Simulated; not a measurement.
Reaction (ligand exchange at the Al–C bond): `[CH3][SnH2][CH2][AlH2]` + `OC=S` → `[AlH2][O]C=S` + `[CH3][SnH2][CH3]`

Computed with an electronic-structure code on PBE0-D4/def2-TZVP structures; ΔE is electronic, products minus reactants. CCSD(T)/CBS is the MP2 limit (def2-TZVPP, def2-QZVPP) plus CCSD(T) − MP2 in def2-TZVPP, frozen cores. This one scheme is used for every species. Functionals use def2-TZVPP. Elements past krypton have def2 core potentials. For Sn outer-core shells are correlated without core-valence functions, which leaves a few kJ/mol of doubt a bond. One conformer a species, not always the lowest.

```
             level  ΔE (eV)
            PBE-D4    -1.16
         r2SCAN-D4    -1.26
     HF/def2-QZVPP    -1.53
SCS-MP2/def2-QZVPP    -1.34
```

Task: What does CCSD(T)/CBS give? (An estimate is asked.)

Result: the program gave: -1.27 eV. The listed levels differ from it by 0.11, 0.01, -0.26, -0.07 eV.

Largest T1 diagnostic among the species: 0.018.

The D4 term adds +0.03 eV with B3LYP and +0.02 eV with PBE0; it sums over pairs of atoms, weighted by their polarisabilities, and B3LYP, whose exchange is more repulsive, gets the larger term. In def2-TZVPP, CCSD(T) changes the Hartree–Fock value by +0.22 eV (the triples alone add +0.04 eV) and MP2 changes it by +0.21 eV. From PBE to PBE0 (25 % exact exchange), in def2-TZVPP and without D4, ΔE moves by −0.04 eV.

B3LYP here is the variant with VWN-RPA as its local correlation; programs differ in this.

CCSD(T)/CBS has its own doubt, a few kJ/mol and more with outer-core shells, so smaller differences from it don't rank the levels.

Wall times of runs on species here (5 to 13 atoms): PBE-D4/def2-TZVPP single point (4 runs), 0.95 to 3.1 s each on 2 to 4 threads; r2SCAN-D4/def2-TZVPP single point (4 runs), 1.6 to 6 s each on 2 to 4 threads; CCSD(T)/def2-TZVPP single point (4 runs), 5 s to 4.4 min each on 2 to 4 threads; CCSD(T)/def2-QZVPP single point, 38 s on 2 threads. They ran on various AMD EPYC, Arm Neoverse and Intel Xeon processors. The hosts were shared with other jobs. The program was a development build.
